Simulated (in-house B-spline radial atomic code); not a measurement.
Checks on a self-consistent run for the fermium ion Fm⁵⁺, [Rn] (5f5/2)4 (5f7/2)4 (6d3/2)1. Method: Dirac-Hartree-Fock, average of the jj configuration, Fermi nucleus of rms radius 5.88517 fm. Calculated with a radial B-spline atomic code at the basis-set limit.

```json
{"orbital": "1s1/2", "q": "2", "ε (Eh)": "-5259.06692", "<1/r>": "143.397", "<r²>": "0.000205097", "small-component weight": "0.15514"}
{"orbital": "2s1/2", "q": "2", "ε (Eh)": "-1024.60004", "<1/r>": "37.0053", "<r²>": "0.00297542", "small-component weight": "0.037225"}
{"orbital": "2p1/2", "q": "2", "ε (Eh)": "-990.23685", "<1/r>": "37.001", "<r²>": "0.00201052", "small-component weight": "0.037447"}
{"orbital": "2p3/2", "q": "4", "ε (Eh)": "-775.19467", "<1/r>": "25.106", "<r²>": "0.00316358", "small-component weight": "0.030474"}
{"orbital": "3s1/2", "q": "2", "ε (Eh)": "-270.87592", "<1/r>": "13.3212", "<r²>": "0.0193124", "small-component weight": "0.012942"}
{"orbital": "3p1/2", "q": "2", "ε (Eh)": "-255.13981", "<1/r>": "13.2313", "<r²>": "0.0172087", "small-component weight": "0.012914"}
{"orbital": "3p3/2", "q": "4", "ε (Eh)": "-204.06525", "<1/r>": "10.0834", "<r²>": "0.0232016", "small-component weight": "0.010876"}
{"orbital": "3d3/2", "q": "4", "ε (Eh)": "-179.78291", "<1/r>": "9.96531", "<r²>": "0.0172708", "small-component weight": "0.010731"}
{"orbital": "3d5/2", "q": "6", "ε (Eh)": "-170.02664", "<1/r>": "9.38939", "<r²>": "0.0188396", "small-component weight": "0.010246"}
{"orbital": "4s1/2", "q": "2", "ε (Eh)": "-76.10998", "<1/r>": "5.70219", "<r²>": "0.0880071", "small-component weight": "0.004827"}
{"orbital": "4p1/2", "q": "2", "ε (Eh)": "-68.77672", "<1/r>": "5.59421", "<r²>": "0.0869048", "small-component weight": "0.0047301"}
{"orbital": "4p3/2", "q": "4", "ε (Eh)": "-54.74688", "<1/r>": "4.5459", "<r²>": "0.11174", "small-component weight": "0.0039947"}
{"orbital": "4d3/2", "q": "4", "ε (Eh)": "-43.21947", "<1/r>": "4.36581", "<r²>": "0.108911", "small-component weight": "0.0037627"}
{"orbital": "4d5/2", "q": "6", "ε (Eh)": "-40.70878", "<1/r>": "4.16281", "<r²>": "0.116524", "small-component weight": "0.0035822"}
{"orbital": "4f5/2", "q": "6", "ε (Eh)": "-25.52101", "<1/r>": "3.91205", "<r²>": "0.105608", "small-component weight": "0.0032153"}
{"orbital": "4f7/2", "q": "8", "ε (Eh)": "-24.81893", "<1/r>": "3.83555", "<r²>": "0.109145", "small-component weight": "0.0031396"}
{"orbital": "5s1/2", "q": "2", "ε (Eh)": "-20.25466", "<1/r>": "2.56275", "<r²>": "0.36292", "small-component weight": "0.0016352"}
{"orbital": "5p1/2", "q": "2", "ε (Eh)": "-17.15547", "<1/r>": "2.45257", "<r²>": "0.386985", "small-component weight": "0.0015358"}
{"orbital": "5p3/2", "q": "4", "ε (Eh)": "-13.50380", "<1/r>": "2.06576", "<r²>": "0.493201", "small-component weight": "0.0012707"}
{"orbital": "5d3/2", "q": "4", "ε (Eh)": "-8.86864", "<1/r>": "1.85031", "<r²>": "0.593199", "small-component weight": "0.0010565"}
{"orbital": "5d5/2", "q": "6", "ε (Eh)": "-8.24835", "<1/r>": "1.77161", "<r²>": "0.635367", "small-component weight": "0.0009937"}
{"orbital": "5f5/2", "q": "4", "ε (Eh)": "-3.14642", "<1/r>": "1.3558", "<r²>": "1.07357", "small-component weight": "0.00061738"}
{"orbital": "5f7/2", "q": "4", "ε (Eh)": "-3.03479", "<1/r>": "1.32764", "<r²>": "1.11377", "small-component weight": "0.00059606"}
{"orbital": "6s1/2", "q": "2", "ε (Eh)": "-5.09848", "<1/r>": "1.11594", "<r²>": "1.63768", "small-component weight": "0.00043863"}
{"orbital": "6p1/2", "q": "2", "ε (Eh)": "-4.02439", "<1/r>": "1.02414", "<r²>": "1.91494", "small-component weight": "0.00037971"}
{"orbital": "6p3/2", "q": "4", "ε (Eh)": "-3.24568", "<1/r>": "0.864866", "<r²>": "2.50569", "small-component weight": "0.00029037"}
{"orbital": "6d3/2", "q": "1", "ε (Eh)": "-2.05749", "<1/r>": "0.675509", "<r²>": "4.00224", "small-component weight": "0.000183"}
```

Electron-electron repulsion V_ee = 12052.3937 hartree.

Q: What total energy follows from the eigenvalues?

A: The eigenvalues count the repulsion twice, so E = Σqε - V_ee = -22805.550 - 12052.394 = -34857.944 hartree; the run printed -34857.944.

Q: Does the Dirac virial theorem hold?

A: For a point nucleus E = -2c²Σq·w, with w the small-component weight. Here Σq·w = 0.92663 and c = 137.0360, so the ratio E/(-2c²Σq·w) is 1.001608; the finite nucleus accounts for the departure from 1.

Q: What diamagnetic shielding (Lamb formula) and susceptibility (Langevin formula) do the radii give?

A: σ = (α²/3)Σq<1/r> = 917.714/(3·137.036²) = 16290 ppm, and χ = -0.79199×10⁻⁶·Σq<r²> = -34.33×10⁻⁶ cm³/mol with Σq<r²> = 43.347 bohr². Both are non-relativistic formulas without the paramagnetism of open shells; for so heavy an element the full relativistic shielding is larger by tens of per cent and can be twice as large.

Timing: the run behind this took 1.4 s (wall time) on one thread (processor not recorded).
